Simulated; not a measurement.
Effect of the nuclear size on the radium ion Ra8+, [Hg]. Calculated with a radial shooting solver on a logarithmic mesh with Libxc functionals: Dirac Kohn-Sham, relativistic LDA (MacDonald-Vosko exchange, VWN5 correlation), spin-unpolarised, spherical densities, finite nucleus; Fermi nuclear charge, rms radius 5.7211 fm. The rms radius is varied about that value; shifts are against it.

rms radius (fm)  total energy shift (eV)  density at nucleus (e/bohr^3)  1s1/2 shift (meV)  2s1/2 shift (meV)  5s1/2 shift (meV)  5p1/2 shift (meV)  6s1/2 shift (meV)  6p1/2 (empty) shift (meV)  7s1/2 (empty) shift (meV)
4.6684                             -82.1                      4.836e+06             -32000              -5160              -74.4             -0.192              -16.4                      0.824                      -5.62
5.5266                             -15.8                      4.437e+06              -6150               -992              -14.3             -0.040              -3.15                      0.158                      -1.08
5.7211                                 0                       4.36e+06              0.000              0.000              0.000              0.000              0.000                      0.000                      0.000
6.1673                              37.2                      4.196e+06              14500               2340               33.7              0.099               7.42                     -0.371                       2.55
6.8253                              94.6                      3.984e+06              36800               5940               85.7              0.267               18.8                     -0.938                       6.47

Slopes of the eigenvalues against <r^2> in GHz/fm^2, as finite differences over the two radii next to the reference (eigenvalue slopes, not the field-shift constants of lines): 1s1/2 666000, 2s1/2 107000, 5s1/2 1550, 5p1/2 4.50, 6s1/2 341, 6p1/2 (empty) -17.1, 7s1/2 (empty) 117.

Time and hardware: 5 timed runs behind this took 0.22 s of wall time each, on one thread (processor not recorded).
